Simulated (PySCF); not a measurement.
## Ionisation energy of Pu²⁺ by level of theory

Pu²⁺ [Rn] 5f6 (7F) → Pu³⁺ [Rn] 5f5 (high-spin determinant), as a difference of total energies. Calculation: PySCF 2.14, in cc-pVDZ-X2C (9s8p6d4f1g, 100 functions); the spin-free X2C one-electron Hamiltonian (Gaussian nucleus). Correlated levels: valence: [Xe] 4f14 5d10 frozen; valence and next inner shell: [Kr] 4d10 4f14 frozen. The calculations carry no spin-orbit coupling.

| method | ionisation energy (eV) |
| --- | --- |
| UHF | 19.616 |
| LDA | 22.616 |
| PBE | 22.322 |
| PBE0 | 21.924 |
| r2SCAN | 21.864 |
| MP2 (valence) | 21.446 |
| SCS-MP2 (valence) | 20.770 |
| MP2 (valence and next inner shell) | 21.576 |
| SCS-MP2 (valence and next inner shell) | 20.914 |

Q: How much does correlation contribute at MP2 (valence and next inner shell)?

A: 21.576 − (19.616) = 1.960 eV, measured against UHF.

A first-order spin-orbit estimate (lowest level to lowest level, LS coupling) adds -0.393 eV.

Errors of the correlated levels include the incompleteness of this basis and the frozen core.

One determinant can mix LS terms or lose the atom's symmetry, so its energy needn't be that of a pure term.

For comparison: 21.1 ± 0.4 eV (semi-empirical (NIST evaluation); NIST Atomic Spectra Database, ionization energies).
